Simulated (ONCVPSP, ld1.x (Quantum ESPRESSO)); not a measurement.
**Hardness and transferability of assorted potentials**

Generated with ld1.x 7.5 (TM, RRKJ, ultrasoft, PAW), atompaw 4.2 or ONCVPSP 4.0.1. The cutoff is in Ry: for ld1.x and atompaw files where the sum of valence levels is converged to 10 mRy in a Bessel basis, for ONCV files where the hardest occupied wave has 1 mHa per electron of residual kinetic energy. The error is the largest all-electron minus pseudo excitation energy over each file’s own test configurations (ionisations up to +4, promotions, holes and added fractions of an electron), all of which were solved. The labels leave out finer settings (local radius, basis sizes, second energies), which also bear on the numbers. Spin-polarised tests are not counted. The rows are a selection from randomly drawn settings: files with unsolved tests, undetermined cutoffs or missed reference levels are left out.

A true bound ghost makes a file unfit for plane-wave use even where its test errors are small: the radial tests pick states by their node count and pass the ghost by.

```csv
element,potential,cutoff (Ry),largest error (meV),bound ghosts
He,"ONCV, PBEsol, scalar-relativistic, rc 0.65/0.50 (sp), local smoothed, core correction no, reference 1s2, qcut 12.2/17, projectors 2/2",119,+13,none
He,"ONCV, PBE, scalar-relativistic, rc 0.65/0.55 (sp), local smoothed, core correction no, reference 1s1, qcut 9.1/14.1, projectors 3/2",357,+24,s
S,"ONCV, PBE, non-relativistic, rc 1.30/1.75/1.75 (spd), local smoothed, core correction no, reference 3s2 3p3.5, qcut 6.2/4.5/4.6, projectors 2/2/2",27,+13,none
Co,"TM semilocal, PBE, scalar-relativistic, rc 2.50/1.15/1.25 (spd), local p, core correction yes, reference 3p6 3d7 4s2 4p0",140,-43,none
Ce,"ONCV, PBE, fully relativistic, rc 2.75/1.75/3.90/1.45 (spdf), local smoothed, core correction yes, reference 4f1 5s2 5p6 5d1 6s2, qcut 5.1/4.5/4.3/9.5, projectors 2/3/2/2",96,+166,s
Gd,"TM, PBE, scalar-relativistic, rc 2.85/1.60/2.10/1.15 (spdf), local s, core correction no, reference 4f7 5p6 5d1 6s2 6p0",260,-1196,none
Np,"ONCV, Wu-Cohen, scalar-relativistic, rc 2.70/1.85/3.85/1.35 (spdf), local smoothed, core correction no, reference 5f4 6s2 6p6 6d1 7s1, qcut 5.8/3.8/3.9/9.2, projectors 2/2/2/2",129,-7.9,"s, p, d"
```

(1) Fill in the row for Hg: ONCV, LDA (Perdew-Zunger), scalar-relativistic, rc 1.65/1.30/2.00/0.55 (spdf), local smoothed, core correction yes, reference 4f14 5s2 5p6 5d10 6s1.5, qcut 9.5/9.9/7.4/28.8, projectors 2/3/3/2.

(2) Fill in the row for Lr: ONCV, LDA (Perdew-Wang 92), scalar-relativistic, rc 1.90/2.15/2.15/1.15 (spdf), local smoothed, core correction yes, reference 5f13 6s2 6p6 6d1 7s2 7p1, qcut 6.7/5.7/4.5/15.5, projectors 3/3/2/3.

## Answers

(1) cutoff 760 Ry, largest error -12 meV, bound ghosts: s.

(2) cutoff 179 Ry, largest error -99 meV, bound ghosts: s.

Time and hardware: 9 timed runs behind this took 1.9 to 19 s of wall time each (median 5.1 s), on one thread (processor not recorded).
